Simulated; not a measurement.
Problem. All-electron atom: Pa I in [Rn] 5f2 6d1 7s2 (the NIST ground configuration). Method: scalar-relativistic Kohn-Sham, r2SCAN, spin-polarised, spherical densities, finite nucleus; open shells are filled with parallel spins first (spin-orbit coupling, left out, can overturn this in heavy ions); meta-GGA in the generalised Kohn-Sham scheme; Fermi nuclear charge, rms radius 5.6995 fm; computed with a radial shooting solver on a logarithmic mesh with Libxc functionals. Some entries of the table are withheld. Estimate them.

orbital  occ.  eigenvalue (Ry)  <1/r> (bohr^-1)
1s down     1        -8306.620            120.2
1s up       1        -8306.620            120.2
2s up       1        -1549.341            28.35
2s down     1        -1549.340            28.35
2p up       3        -1292.495            23.82
2p down     3        -1292.494            23.82
3s up       1        -390.7527            10.47
3s down     1        -390.7369            10.47
3p up       3        -318.9775            9.190
3p down     3        -318.9611            9.191
3d up       5        -255.3286            8.528
3d down     5        -255.3158            8.528
4s up       1        -99.44785            4.558
4s down     1        -99.43908            4.558
4p up       3        -75.90118            4.027
4p down     3        -75.89502            4.027
4d up       5        -51.66265            3.635
4d down     5        -51.65528            3.635
4f up       7        -25.88419            3.285
4f down     7        -25.86980            3.285
5s up       1        -21.98538            2.033
5s down     1        -21.93507            2.036
5p up       3        -14.78859            1.759
5p down     3        -14.71692            1.763
5d up       5         -7.01984            1.455
5d down     5         -6.92396            1.459
6s up       1         -3.47901           0.8673
6s down     1         -3.37526           0.8646
6p up       3         -1.74402           0.6923
6p down     3         -1.64456           0.6912
7s up       1         -0.33038           0.3079
7s down     1         -0.28285           0.2855
6d up       1              (1)           0.4019
5f up       2              (2)           0.8549
6d down     0              (3)           0.3761
5f down     0              (4)           0.8500

Solution. 
(1) 6d up eigenvalue (Ry): -0.20103
(2) 5f up eigenvalue (Ry): -0.19866
(3) 6d down eigenvalue (Ry): -0.11699
(4) 5f down eigenvalue (Ry): -0.07818

The run behind this took 0.41 s of wall time on one thread (processor not recorded).
